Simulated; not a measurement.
All-electron atom: Cm+ in [Rn] 5f7 7s2.

Calculated with a radial shooting solver on a logarithmic mesh with Libxc functionals: scalar-relativistic Kohn-Sham, Slater X-alpha with alpha = 0.739, spin-unpolarised, spherical densities, finite nucleus; Fermi nuclear charge, rms radius 5.8153 fm.

Energy parts (eV):
| part | energy |
|---|---|
| total | -849720.87 |
| kinetic | 1016672.26 |
| electron-nucleus | -2165430.21 |
| Hartree | 313664.06 |
| exchange | -14626.98 |

Orbitals (lengths in bohr, moments of r in powers of bohr; <r^-3> diverges for s and p1/2; r(90%) holds 90 % of the orbital's charge):
orbital  occ.  eigenvalue (eV)  r(90%)  <r^-3>
1s          2        -128737.0  0.0238       -
2s          2        -24501.81  0.0841       -
2p          6        -20066.66  0.0829   57110
3s          2        -6284.951   0.204       -
3p          6        -5065.352   0.215   14100
3d         10        -4071.697   0.203    1506
4s          2        -1650.899   0.427       -
4p          6        -1252.633   0.467    3798
4d         10        -874.6661   0.494   373.2
4f         14        -482.5895   0.503   85.10
5s          2        -382.9228   0.863       -
5p          6        -256.4661   0.981   951.4
5d         10        -129.6655    1.16   77.62
6s          2         -63.9541    1.90       -
6p          6         -33.6514    2.40   152.5
5f          7         -14.8343    1.93   8.789
7s          2         -10.2389    4.97       -

The highest occupied level is 7s at -10.239 eV. The density falls to 0.001 e/bohr^3 at r = 4.78 bohr. For comparison, the ionisation energy in NIST's Atomic Spectra Database is 12.4 eV (semi-empirical). In exact Kohn-Sham theory the highest level is minus the ionisation energy, but local and semilocal functionals leave it too shallow, through self-interaction and a potential that decays too fast; potentials with the right tail come closer. The electron density at the nucleus is 9.619e+06 e/bohr^3 (large components only).

Beside tabulated values, note that spin-unpolarised runs miss the spin-polarisation part of the exchange energy of open shells, and scalar-relativistic runs lack spin-orbit coupling.

The calculation behind this needed 0.17 s of wall time on one thread (processor not recorded).
